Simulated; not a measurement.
Initial-state core-level shifts of the radium ion Ra+ when its valence configuration changes from [Rn] 7s1. Calculated with a radial shooting solver on a logarithmic mesh with Libxc functionals: non-relativistic Kohn-Sham, LDA (Slater exchange, Perdew-Wang correlation), spin-unpolarised, spherical densities, point nucleus; relativity is left out, which matters for an element this heavy. Shifts are changes of the shell-averaged eigenvalues in eV (positive: less bound); the change of the density at the nucleus, which sets a Mossbauer isomer shift, is in e/bohr^3, on a base of 4.904e+05.

[
 {"valence": "7p1", "2s": "-0.883", "3d": "-0.886", "4p": "-0.886", "5s": "-0.880", "density at nucleus": "-8.49"},
 {"valence": "6d1", "2s": "+1.936", "3d": "+1.928", "4p": "+1.915", "5s": "+1.907", "density at nucleus": "-9.94"},
 {"valence": "5f1", "2s": "+5.141", "3d": "+5.301", "4p": "+5.273", "5s": "+5.214", "density at nucleus": "-14.59"}
]

Run times: 4 timed runs behind this needed 0.17 to 0.2 s of wall time each, on one thread (processor not recorded).
